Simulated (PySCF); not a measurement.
Ionisation energy of Ra⁸⁷⁺ by level of theory

Ra⁸⁷⁺ 1s1 (2S) → Ra⁸⁸⁺ (bare nucleus), as a difference of total energies. Calculation: PySCF 2.14, in an even-tempered Gaussian basis (16 s from 310 bohr⁻², ratio 2.2; 7 p from 460 bohr⁻², ratio 2.4; 4 d from 1400 bohr⁻², ratio 2.4; 3 f from 2100 bohr⁻², ratio 2.4; 3 g from 3100 bohr⁻², ratio 2.4); the spin-free X2C one-electron Hamiltonian (Gaussian nucleus). The calculations carry no spin-orbit coupling.

```csv
method,ionisation energy (eV),difference from reference (eV)
UHF,119159.3,+229.8
LDA,119040.0,+110.5
PBE,119179.8,+250.3
PBE0,119174.7,+245.2
r2SCAN,119179.2,+249.7
TPSS,119181.2,+251.7
TPSSh,119179.0,+249.5
```

Reference: 118929.5 ± 1.1 eV (theoretical estimate listed by NIST; NIST Atomic Spectra Database, ionization energies).

For one electron Hartree-Fock is exact for this Hamiltonian up to the basis; QED and nuclear recoil make up the gap, and the density functionals add self-interaction.
